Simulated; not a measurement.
Ionisation ladder of dubnium, from Db+ to Db11+. Each ion is in the ground configuration listed by NIST, and IE = E(next ion) - E(this ion). All-electron calculation, scalar-relativistic Kohn-Sham, PBE, spin-polarised, spherical densities, point nucleus; open shells are filled with parallel spins first (spin-orbit coupling, left out, can overturn this in heavy ions). Program: a radial shooting solver on a logarithmic mesh with Libxc functionals.

Db+: configuration [Rn] 5f14 6d2 7s2; IE, Delta-SCF (eV) 16.128; <r> HOMO (bohr) 2.28; IE, NIST (eV) 14; kind theory; error (eV) +2.128
Db2+: configuration [Rn] 5f14 6d2 7s1; IE, Delta-SCF (eV) 25.307; <r> HOMO (bohr) 2.16; IE, NIST (eV) 23; kind theory; error (eV) +2.207
Db3+: configuration [Rn] 5f14 6d2; IE, Delta-SCF (eV) 33.172; <r> HOMO (bohr) 2.06; IE, NIST (eV) 33; kind theory; error (eV) +0.172
Db4+: configuration [Rn] 5f14 6d1; IE, Delta-SCF (eV) 43.998; <r> HOMO (bohr) 1.95; IE, NIST (eV) 43; kind theory; error (eV) +0.998
Db5+: configuration [Rn] 5f14; IE, Delta-SCF (eV) 86.834; <r> HOMO (bohr) 0.887; IE, NIST (eV) 86; kind theory; error (eV) +0.834
Db6+: configuration [Rn] 5f13; IE, Delta-SCF (eV) 107.54; <r> HOMO (bohr) 0.867; IE, NIST (eV) 99; kind theory; error (eV) +8.6
Db7+: configuration [Rn] 5f12; IE, Delta-SCF (eV) 129.18; <r> HOMO (bohr) 0.849; IE, NIST (eV) 126; kind theory; error (eV) +3.2
Db8+: configuration [Rn] 5f11; IE, Delta-SCF (eV) 151.68; <r> HOMO (bohr) 0.833; IE, NIST (eV) 145; kind theory; error (eV) +6.6
Db9+: configuration [Rn] 5f10; IE, Delta-SCF (eV) 174.98; <r> HOMO (bohr) 1.25; IE, NIST (eV) 172; kind theory; error (eV) +3.0
Db10+: configuration [Rn] 5f9; IE, Delta-SCF (eV) 199.02; <r> HOMO (bohr) 1.23; IE, NIST (eV) 196; kind theory; error (eV) +3.0
Db11+: configuration [Rn] 5f8; IE, Delta-SCF (eV) 223.75; <r> HOMO (bohr) 1.20; IE, NIST (eV) 221; kind theory; error (eV) +2.9

Reference values: NIST Atomic Spectra Database (exp. = measured, semi-emp. = semi-empirical, theory = theoretical value adopted there). Errors are taken from the NIST values before rounding. The ionisation energy per charge of the ion left behind rises most, in proportion, at Db5+ ([Rn] 5f14), from 8.800 to 14.472 eV. Open shells are spherical and high-spin; term and fine-structure splittings are not resolved. Spin-orbit splitting is averaged out at the scalar-relativistic level.

Timing: 12 timed runs behind this needed 0.34 to 2.8 s of wall time each (median 0.36 s), on one thread (processor not recorded).
